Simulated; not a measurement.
Values are calculated unless marked as measured or tabulated.
All-electron atom: Ts I in [Rn] 5f14 6d10 7s2 7p5 (a chosen configuration; the ground configuration is not known). Code: a radial shooting solver on a logarithmic mesh with Libxc functionals. Model: scalar-relativistic Kohn-Sham, PBEsol, spin-polarised, spherical densities, point nucleus; open shells are filled with parallel spins first (spin-orbit coupling, left out, can overturn this in heavy ions); hard spherical wall at 3 bohr.

Normalised radial functions P(r) = r R(r), r in bohr:

r            6d up  7s down
0.0006534   0.0000   0.0750
0.0007485   0.0000   0.0790
0.0008645   0.0000   0.0833
0.0009904   0.0000   0.0872
0.001144    0.0001   0.0912
0.001321    0.0001   0.0948
0.001513    0.0001   0.0978
0.001748    0.0002   0.1004
0.002002    0.0003   0.1021
0.002313    0.0004   0.1027
0.002649    0.0005   0.1021
0.00306     0.0008   0.0998
0.003534    0.0011   0.0954
0.004049    0.0015   0.0890
0.004676    0.0022   0.0796
0.005357    0.0031   0.0679
0.006186    0.0044   0.0521
0.007088    0.0061   0.0341
0.008186    0.0087   0.0117
0.009453    0.0123  -0.0136
0.01083     0.0170  -0.0396
0.01251     0.0236  -0.0679
0.01433     0.0321  -0.0936
0.01655     0.0439  -0.1172
0.01896     0.0584  -0.1334
0.0219      0.0778  -0.1404
0.02529     0.1018  -0.1337
0.02897     0.1289  -0.1122
0.03346     0.1615  -0.0722
0.03834     0.1944  -0.0196
0.04427     0.2283   0.0465
0.05072     0.2550   0.1101
0.05858     0.2710   0.1656
0.06765     0.2661   0.1934
0.07751     0.2349   0.1815
0.08951     0.1680   0.1219
0.1026      0.0725   0.0259
0.1184     -0.0549  -0.0971
0.1357     -0.1829  -0.2017
0.1567     -0.2988  -0.2601
0.181      -0.3604  -0.2318
0.2073     -0.3415  -0.1186
0.2395     -0.2268   0.0642
0.2743     -0.0410   0.2388
0.3168      0.1957   0.3493
0.363       0.3972   0.3280
0.4192      0.5178   0.1604
0.4841      0.4918  -0.1048
0.5547      0.3223  -0.3531
0.6406      0.0232  -0.5077
0.7339     -0.3103  -0.4864
0.8476     -0.6402  -0.2788
0.971      -0.8701   0.0410
1.121      -0.9917   0.4175
1.295      -0.9876   0.7348
1.484      -0.8931   0.9170
1.714      -0.7343   0.9603
1.963      -0.5597   0.8677
2.267      -0.3691   0.6525
2.598      -0.1905   0.3649
3          0.0000   0.0000

6d up: eigenvalue -10.743 eV, 3 radial nodes at r = 0.112, 0.281, 0.647 bohr, <r> = 1.35 bohr, 90 % of the charge inside 1.95 bohr. 7s down: eigenvalue -4.827 eV, 6 radial nodes at r = 0.00876, 0.0401, 0.106, 0.228, 0.459, 0.956 bohr, <r> = 1.69 bohr, 90 % of the charge inside 2.28 bohr.

Timing: the calculation behind this took 0.51 s (wall time) on one thread (processor not recorded).
